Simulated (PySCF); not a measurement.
Bonds: Se1-O2 1.791 Å, Se1-O7 1.791 Å, O2-C3 1.412 Å, O7-C8 1.413 Å. C3 carries H4, H5, H6; C8 carries H9, H10, H11.

Geometry: PBE0-D3(BJ)/def2-SVP; GIAO shifts from PySCF 2.14.0 with density-fitted response routines, gas phase, non-relativistic, averaged over equivalent atoms.

At KT2/pcSseg-1 (139 basis functions, 16 s wall time on 1 thread of an Arm Neoverse V1, shared host):
| atoms | δ (ppm) |
| --- | --- |
| Se1 | 2343.4 |
| O2/O7 | 111.2 |
| C3/C8 | 65.1 |
| H4/H5/H6/H9/H10/H11 | 3.96 |

Shifts are taken against calculated references (same method and geometry level): Me2Se for 77Se (σref 1721.33); 17O (σref 330.66) vs H2O; TMS for 13C (σref 183.22) and 1H (σref 31.18).

Task: Estimate the result of repeating the calculation with PBE0/pcSseg-1.

Result: 
| atoms | δ at PBE0/pcSseg-1 | change |
| --- | --- | --- |
| Se1 | 2347.4 | +4.0 |
| O2/O7 | 86.1 | -25.1 |
| C3/C8 | 64.1 | -1.0 |
| H4/H5/H6/H9/H10/H11 | 3.89 | -0.07 |

Chemical shifts δ = σref − σ; 77Se (1769.71 ppm) against Me2Se; 17O (334.56 ppm) against H2O; TMS for 13C (184.41 ppm) and 1H (31.27 ppm), all at this level.

The largest change is at O2/O7 (oxygen bonded to C, Se). Cost: 139 basis functions, 15 s wall time on 1 thread of an Arm Neoverse V1, shared host.

Relativistic effects, spin–orbit coupling among them, are left out; they matter for Se and for the light atoms bonded to it. Experimental scales use liquid or dissolved standards, which lie at an offset from isolated H2O (liquid H2O: subtract about 36 ppm).
